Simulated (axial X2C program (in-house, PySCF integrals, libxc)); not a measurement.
# Spin–orbit effects down a group: molecules with At, CCSD(T)

Computed with an in-house relativistic program for diatomic molecules, spin-free (one-electron X2C) or two-component (2c: spin–orbit coupling with atomic mean-field Coulomb and Gaunt terms, which also bring small scalar terms), in Dyall basis sets with cores contracted in-house; open shells are unrestricted.

Basis sets: At dyall-cv3z, H dyall-v3z, Li dyall-cv3z, Na dyall-cv3z, Rb dyall-cv3z. Frozen shells (counts by l): HAt At 5s4p3d1f, H none, 8 electrons correlated; LiAt At 5s4p3d1f, Li 1s, 8 electrons correlated; NaAt At 5s4p3d1f, Na 2s1p, 8 electrons correlated; RbAt At 5s4p2d1f, Rb 3s2p1d, 26 electrons correlated. Coupled cluster in natural virtuals with an MP2 remainder. Where the outer core of a metal is frozen, bonds come out longer and ionisation energies lower. Frozen cores can differ along the series, which adds to the trend.

```
molecule  spin-free state  Re (Å)  ωe (cm⁻¹)  De (eV)  2c state  Re 2c (Å)  ωe 2c (cm⁻¹)  De 2c (eV)
     HAt   M_S = 0, Λ = 0   1.702     2147.3     3.07     Ω = 0      1.732        1980.9        2.38
    LiAt   M_S = 0, Λ = 0   2.509      455.2     3.34     Ω = 0      2.525         440.3        2.58
    NaAt                ?       ?          ?        ?         ?          ?             ?           ?
    RbAt   M_S = 0, Λ = 0   3.281      121.2      n/a     Ω = 0      3.296         118.1         n/a
```

Task: Estimate the 2c Re and ωe of NaAt as the mean of its neighbours in the table.

Result: Re ≈ 2.910 Å, ωe ≈ 279.2 cm⁻¹. The CCSD(T) runs give the row below, so the estimate misses by 0.060 Å and 53.2 cm⁻¹.

```csv
molecule,spin-free state,Re (Å),ωe (cm⁻¹),De (eV),2c state,Re 2c (Å),ωe 2c (cm⁻¹),De 2c (eV)
NaAt,"M_S = 0, Λ = 0",2.833,233.2,2.97,Ω = 0,2.850,226.0,2.22
```

Each entry is the lowest single determinant of a limited PBE0 search at one distance. De goes to single-determinant-based atoms at the same level (for ions the charge split of lowest energy) and is withheld (n/a) where an atom does not fit its ground term or J level. Main or longest-lived isotopes.

Timing: 8 timed runs behind this (inputs of 2 atoms) needed 7 s to 3.8 min of wall time each (median 15 s), on 1 to 2 threads of various Arm Neoverse processors. The hosts were shared with other jobs.
